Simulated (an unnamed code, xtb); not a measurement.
## Ranking isomers of C5H2N2

6 gas-phase structures of C5H2N2, from a drawn sample of its isomers (lower ones may exist). Each was relaxed with GFN2-xTB:

A. `N#CC#CCC#N`, a singlet
B. `N#CC1=C(C#N)C1`, a singlet
C. `N#CC1=C[C@@H]1C#N`, a singlet
D. `C#CC(C#N)C#N`, a singlet
E. `N#CC=C=CC#N`, a singlet
F. `C=C=C(C#N)C#N`, a singlet

Problem. Which do you expect lowest at r2SCAN-D4/def2-SVP, and how would the others follow?

Solution. Calculated order at r2SCAN-D4/def2-SVP: E (0.000), A (0.111), F (0.119), B (0.565), C (0.668), D (0.918) eV. Less than 1 kcal/mol parts A and F, so the order within that pair means little.

Energies above the lowest of each column, in eV; the last columns are at PBE0-D3(BJ)/def2-SVP geometries and were run for some of them only (a dash: not run or not comparable):

```csv
structure,GFN2-xTB,HF/STO-3G,r2SCAN-D4/def2-SVP,PBE0-D3(BJ)/def2-SVP,CCSD(T)/def2-SVP + ΔMP2/def2-TZVPP
E,0.095,0.496,0.000,0.000,0.000
A,0.000,0.000,0.111,0.110,0.041
F,0.171,0.551,0.119,0.109,0.098
B,0.605,0.958,0.565,0.544,–
C,0.716,1.042,0.668,0.590,–
D,0.410,0.614,0.918,–,–
```

CCSD(T)/def2-SVP + ΔMP2/def2-TZVPP has A and E within 1 kcal/mol of each other at the bottom, and every level picks one of them. Frequencies (PBE0-D3(BJ)/def2-SVP) were run for A, E, F alone. ΔMP2 is the change of the MP2 energy from the smaller to the larger basis.

Over these structures GFN2-xTB departs from r2SCAN-D4/def2-SVP by 0.164 eV on average once a common shift is removed. The r2SCAN-D4/def2-SVP energy: about 1.6 s on a shared host (unnamed code).

Hardware used for the timed runs behind this: 2 threads of Intel Xeon at 2.7 GHz. The machines were shared, and the unnamed code was a development build.
